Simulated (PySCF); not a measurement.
Members of one family of related compounds. Method used: PySCF, TDDFT B3LYP/def2-SVPD, vertical, gas phase, core orbitals frozen in the response. Geometries: PBE0-D3(BJ)/def2-SVP; one conformer of each isolated species. Triplets are in the Tamm–Dancoff approximation. 'Strongest' means the level of largest summed f among the lowest 10 singlets; it needn't be the same kind of state in each. Relativistic effects are left out although some hold elements past zinc.

Question: Rank by computed lowest singlet excitation energy, highest first.
A. `[GaH3-][n+]1ccc([O][GeH3])cc1`
B. `c1[n+]([GaH3-])ccc(c1)C1CC1`
C. `C=Cc1cc[n+]([GaH3-])cc1`
D. `FC(F)(F)c1cc[n+]([GaH3-])cc1`
E. `CC(=S)c1cc[n+]([GaH3-])cc1`
F. `[GaH3-][n+]1ccc(C#N)cc1`
G. `ClB(Cl)c1cc[n+]([GaH3-])cc1`
H. `[GaH3-][n+]1ccc(Br)cc1`

Answer: A (4.47 eV), B (4.21 eV), H (3.97 eV), D (3.76 eV), C (3.63 eV), F (3.39 eV), G (3.08 eV), E (1.93 eV).

| SMILES | S1 (eV) | α (au) | HOMO (eV) | LUMO (eV) | f (strongest) | strongest (eV) | S1 mainly |
| --- | --- | --- | --- | --- | --- | --- | --- |
| [GaH3-][n+]1ccc([O][GeH3])cc1 | 4.47 | 137.4 | -6.74 | -1.61 | 0.12 | 5.85 | H→L (97%) |
| [GaH3-][n+]1ccc(C2CC2)cc1 | 4.21 | 137.2 | -6.82 | -1.95 | 0.23 | 5.66 | H→L (99%) |
| [GaH3-][n+]1ccc(Br)cc1 | 3.97 | 124.5 | -7.09 | -2.46 | 0.15 | 5.45 | H→L (99%) |
| FC(F)(F)c1cc[n+]([GaH3-])cc1 | 3.76 | 114.2 | -7.25 | -2.83 | 0.06 | 5.40 | H→L (100%) |
| C=Cc1cc[n+]([GaH3-])cc1 | 3.63 | 132.4 | -6.90 | -2.71 | 0.32 | 4.97 | H→L (99%) |
| N#Cc1cc[n+]([GaH3-])cc1 | 3.39 | 119.5 | -7.35 | -3.36 | 0.23 | 5.66 | H→L (99%) |
| ClB(Cl)c1cc[n+]([GaH3-])cc1 | 3.08 | 146.3 | -7.16 | -3.55 | 0.31 | 5.45 | H→L (99%) |
| CC(=S)c1cc[n+]([GaH3-])cc1 | 1.93 | 155.9 | -6.96 | -3.83 | 0.29 | 4.47 | H→L (98%) |

H and L stand for HOMO and LUMO.

- `[GaH3-][n+]1ccc([O][GeH3])cc1`: Löwdin shares by element: HOMO hydrogen 53% or more, gallium 38%; LUMO carbon 47% or more, nitrogen 20% (atoms not listed hold the other 33%).
- `[GaH3-][n+]1ccc(C2CC2)cc1`: Löwdin shares by element: HOMO hydrogen 54% or more, gallium 38%; LUMO carbon 47% or more, nitrogen 20% (atoms not listed hold the other 33%).
- `[GaH3-][n+]1ccc(Br)cc1`: Löwdin shares by element: HOMO hydrogen 54% or more, gallium 39%; LUMO carbon 47% or more, nitrogen 21% (atoms not listed hold the other 32%).
- `FC(F)(F)c1cc[n+]([GaH3-])cc1`: Löwdin shares by element: HOMO hydrogen 55% or more, gallium 39%; LUMO carbon 45% or more, nitrogen 21% (atoms not listed hold the other 33%).
- `C=Cc1cc[n+]([GaH3-])cc1`: Löwdin shares by element: HOMO hydrogen 53% or more, gallium 38%; LUMO carbon 45% or more, nitrogen 15% (atoms not listed hold the other 40%).
- `N#Cc1cc[n+]([GaH3-])cc1`: Löwdin shares by element: HOMO hydrogen 55% or more, gallium 39%; LUMO nitrogen 30%, carbon 29% or more (atoms not listed hold the other 41%).
- `ClB(Cl)c1cc[n+]([GaH3-])cc1`: Löwdin shares by element: HOMO hydrogen 55% or more, gallium 39%; LUMO carbon 25% or more, boron 22%, nitrogen 13% (atoms not listed hold the other 40%).
- `CC(=S)c1cc[n+]([GaH3-])cc1`: Löwdin shares by element: HOMO sulfur 74%, carbon 15% or more; LUMO carbon 33% or more, sulfur 31%, nitrogen 9% (atoms not listed hold the other 28%).

Run times: 8 timed runs behind this (TDDFT B3LYP/def2-SVPD; inputs of 15 to 22 atoms) took 96 s to 11 min of wall time each (median 7.4 min), on one thread of Arm Neoverse V1 or Arm Neoverse V2. The hosts were shared with other jobs, which can slow a run.
